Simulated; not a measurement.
Values are calculated unless marked as measured or tabulated.
The ruthenium ion Ru2+, configuration [Ar] 3d10 4s2 4p5 4d6 5p1 (not the ground configuration).

Code: a radial shooting solver on a logarithmic mesh with Libxc functionals. Model: scalar-relativistic Kohn-Sham, exchange-only r2SCAN, spin-unpolarised, spherical densities, finite nucleus; meta-GGA in the generalised Kohn-Sham scheme; Fermi nuclear charge, rms radius 4.4809 fm.

Energy parts (eV):
| part | energy |
|---|---|
| total | -123160.365 |
| kinetic | 127418.867 |
| electron-nucleus | -296049.890 |
| Hartree | 49021.732 |
| exchange | -3551.074 |

Orbitals (lengths in bohr, moments of r in powers of bohr):
orbital  occ.  eigenvalue (eV)     <r^2>
1s          2        -22014.17  0.001510
2s          2        -3203.392   0.02499
2p          6        -2869.223   0.01969
3s          2        -593.6650    0.1845
3p          6        -482.6251    0.1880
3d         10        -304.4513    0.1764
4s          2        -105.4281     1.158
4p          5         -73.9834     1.398
4d          6         -28.6546     2.456
5p          1         -14.2441     11.81

The highest occupied level is 5p at -14.244 eV. The density falls to 0.001 e/bohr^3 at r = 4.19 bohr. Summed over all electrons, <r^2> = 39.28 bohr^2, which gives a Langevin (diamagnetic) susceptibility term of -31.1 x 10^-6 cm^3/mol. The electron density at the nucleus is 1.124e+05 e/bohr^3 (large components only).

The run behind this took 0.21 s (wall time) on one thread (processor not recorded).
